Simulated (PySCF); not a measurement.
Job file and geometry (Å, from GFN2-xTB) of an NMR shielding run on `N#C[C@@H]1[C@@H](Br)C[C@@H]1C#N`, C₆H₅BrN₂, PySCF, GIAO PBE0/pcSseg-1 NMR shielding, non-relativistic, gas phase; density fitting, a coarse starting grid and PySCF grid level 2 are the driver's defaults:

```
$ OMP_NUM_THREADS=1 python probes_run.py task.json out

{"job": {"kind": "nmr", "xc": "PBE0", "basis": "pcSseg-1"}, "charge": 0, "multiplicity": 1}
N      1.106338    -2.621372     1.178107
C      1.013014    -1.623615     0.630083
C      0.881726    -0.352007    -0.028215
C      0.366371     0.804653     0.851963
Br     1.685817     2.170302     1.308772
C     -0.654631     1.180000    -0.224597
C     -0.359008    -0.153773    -0.948898
C     -1.389449    -1.139032    -0.751380
N     -2.222473    -1.901649    -0.581269
H      1.815367    -0.111313    -0.542995
H     -0.075903     0.468628     1.789594
H     -1.676754     1.313194     0.125100
H     -0.359326     2.045622    -0.814102
H     -0.131766    -0.080112    -2.014330
```

Question: What does the program print?

Answer: 
```
coarse grid: 61016 points
cycle   1  E = -2914.1248161278  dE =  2.451e-01  |g| = 9.008e-01  |ddm| = 3.788e+00
cycle   2  E = -2913.7201599305  dE =  4.047e-01  |g| = 1.515e+00  |ddm| = 1.887e+00
cycle   3  E = -2914.1940012731  dE = -4.738e-01  |g| = 4.147e-01  |ddm| = 1.535e+00
cycle   4  E = -2914.2273919083  dE = -3.339e-02  |g| = 6.249e-02  |ddm| = 2.721e-01
cycle   5  E = -2914.2278943723  dE = -5.025e-04  |g| = 1.792e-02  |ddm| = 6.209e-02
cycle   6  E = -2914.2279642984  dE = -6.993e-05  |g| = 6.044e-03  |ddm| = 1.861e-02
cycle   7  E = -2914.2279703010  dE = -6.003e-06  |g| = 2.461e-03  |ddm| = 6.712e-03
final grid: 129168 points
cycle   8  E = -2914.2279857350  dE =  4.293e-06  |g| = 5.142e-03  |ddm| = 6.385e-03
cycle   9  E = -2914.2279640035  dE =  2.173e-05  |g| = 1.133e-02  |ddm| = 1.161e-02
cycle  10  E = -2914.2279913362  dE = -2.733e-05  |g| = 7.806e-04  |ddm| = 7.819e-03
cycle  11  E = -2914.2279914647  dE = -1.285e-07  |g| = 1.202e-04  |ddm| = 6.639e-04
cycle  12  E = -2914.2279914676  dE = -2.890e-09  |g| = 3.776e-05  |ddm| = 1.139e-04
cycle  13  E = -2914.2279914678  dE = -2.792e-10  |g| = 1.103e-05  |ddm| = 3.726e-05
converged SCF energy = -2914.2279914678

GIAO shielding tensors (ppm)
atom      isotropic    diamagn.    paramagn.     s11        s22        s33       span
  0 N      -51.652     339.244    -390.896   -220.275   -203.969    269.289    489.564
  1 C       66.405     258.758    -192.353    -49.590    -46.396    295.201    344.791
  2 C      147.878     248.960    -101.082    131.941    136.491    175.204     43.263
  3 C      129.036     244.381    -115.345     96.408    134.793    155.909     59.501
  4 Br    1992.585    3120.698   -1128.113   1454.006   1594.892   2928.856   1474.850
  5 C      146.642     246.650    -100.008    127.478    133.585    178.864     51.386
  6 C      164.058     249.509     -85.451    151.631    165.679    174.864     23.233
  7 C       64.297     260.139    -195.842    -54.137    -46.911    293.939    348.077
  8 N      -46.492     339.423    -385.915   -218.716   -199.794    279.033    497.749
  9 H       28.343      28.331       0.012     25.210     28.733     31.084      5.874
 10 H       26.898      28.682      -1.784     21.764     26.755     32.175     10.411
 11 H       28.704      28.802      -0.098     24.931     27.168     34.014      9.083
 12 H       28.910      29.029      -0.119     24.651     29.485     32.595      7.944
 13 H       28.480      28.293       0.187     23.189     27.849     34.402     11.213
```

Relativistic effects, spin–orbit coupling among them, are left out; they matter for Br and for the light atoms bonded to it.

Size and cost of the density-fitted run: 202 basis functions, 36 s wall time on 1 thread of an Arm Neoverse V1, shared host; peak memory 0.89 GiB.
